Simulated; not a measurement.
Someone proposes this structure and relaxes it. [SnH5]−, start shape: pentagonal planar.

```xyz
6

Sn     0.0000     0.0000     0.0000
H      1.7470     0.0000     0.0000
H      0.5399     1.6615     0.0000
H     -1.4134     1.0269     0.0000
H     -1.4134    -1.0269     0.0000
H      0.5399    -1.6615     0.0000
```
Charge -1, spin multiplicity 1.

Problem. Does this structure survive relaxation with PBE/def2-TZVPD with def2 ECPs, restricted, and what comes out?

Solution. After 12 energy evaluations the energy has fallen by 5.71 eV and the intended bonds are there, in a shape that is trigonal bipyramidal. The end point (D3h): minimum.

Final distances Sn1–H2 1.786 Å, Sn1–H3 1.888 Å, Sn1–H4 1.786 Å, Sn1–H5 1.888 Å, Sn1–H6 1.786 Å; angles at Sn1 90, 90, 90, 90, 90, 90, 120, 120, 120, 180°.

The run left the plane of its flat start without a push: numerical noise or an electronic solution of lower symmetry broke it. Bonds are judged by distance (1.2 times the sum of covalent radii, 1.32 for bridging hydrogen, 1.5 where pieces are held stiffly; atoms across a flat four-ring of two O, N, S or halogen bridges, and doubly bridged s-block atoms, are not joined).
